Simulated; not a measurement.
Neutral protactinium, 91 electrons, occupied as [Rn] 5f2 6d1 7s2 (the NIST ground configuration). Method: Dirac Kohn-Sham, LDA (Slater exchange, Perdew-Wang correlation), spin-unpolarised, spherical densities, point nucleus; open shells fill j = l - 1/2 first; computed with a radial shooting solver on a logarithmic mesh with Libxc functionals.

Radial electron density D(r) = 4 pi r^2 rho(r):

```
   r/bohr * D(r) (the largest magnitude, 176, reaches the edge; | marks zero)
 0.001688 |            *
 0.002325 |                  *
 0.003201 |                         *
 0.004409 |                                 *
 0.006071 |                                       *
 0.008428 |                                           *
  0.01161 |                                          *
  0.01598 |                                      *
  0.02201 |                                       *
  0.03031 |                                               *
  0.04174 |                                                      *
  0.05749 |                                                 *
  0.07917 |                                            *
    0.109 |                                                   *
   0.1501 |                                             *
   0.2068 |                                *
   0.2847 |                                     *
   0.3921 |                           *
     0.54 |             *
   0.7436 |          *
    1.024 |     *
    1.422 |  *
    1.958 | *
    2.696 |*
    3.713 *
    5.113 *
    7.041 *
    9.697 *
    13.35 *
```

D(r) has 4 maxima, at r = 0.00898, 0.0428, 0.119, 0.296 bohr, and minima at 0.0183, 0.0755, 0.212 bohr, inside which lie 2.06, 10.91, 30.10 electrons.

The run behind this needed 0.29 s on one thread (processor not recorded).
